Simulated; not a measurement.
Reactions of CH₅BrO₂Si, SMILES `CO[SiH](O)Br`.

Gas-phase electronic energies from the program, PBE0-D4/def2-TZVP geometries. CCSD(T)/CBS adds triple-zeta CCSD(T) − MP2 to the extrapolated MP2 energy (def2 sets, frozen cores). Functionals use def2-TZVPP. def2 core potentials past Kr. For Br, In, Se outer-core shells are correlated without core-valence functions, which leaves a few kJ/mol of doubt a bond. Scalar relativity is left out up to krypton. Each species was taken in one conformer, which may not be the lowest.

```json
{"reaction": "`CO[SiH](O)Br` + `O[SiH](Cl)Br` → `CO[Si@@H](O)[Si@@H](O)Cl` + Br₂", "CCSD(T)/CBS(def2) (kcal/mol)": "77.8"}
{"reaction": "`CO[SiH](O)Br` + `O[SiH2]O` → `CO[SiH](O)[SiH](O)O` + HBr", "CCSD(T)/CBS(def2) (kcal/mol)": "?"}
{"reaction": "`CO[SiH](O)Br` + `N[SiH]([SiH3])[SeH]` → `CO[SiH](O)[SiH3]` + `N[SiH]([SeH])Br`", "CCSD(T)/CBS(def2) (kcal/mol)": "2.4"}
{"reaction": "`CO[SiH](O)Br` + `[F][In]([Cl])[O][SiH3]` → `O[SiH](Br)O[SiH3]` + `C[O][In]([F])[Cl]`", "CCSD(T)/CBS(def2) (kcal/mol)": "0.5"}
```

Problem. Fill in the missing values. (Best estimate.)

Solution. The calculation gave: `CO[SiH](O)Br` + `O[SiH2]O` → `CO[SiH](O)[SiH](O)O` + HBr: +33.7 kcal/mol.

Largest T1 diagnostic: 0.016, for `C[O][In]([F])[Cl]`.

Wall times of runs on species here: PBE0-D4/def2-TZVP vibrational analysis (10 runs), 3.5 s to 4.1 min each. They ran on 2 to 4 threads of various AMD EPYC and Arm Neoverse processors (where recorded). Some shared hosts; development build.
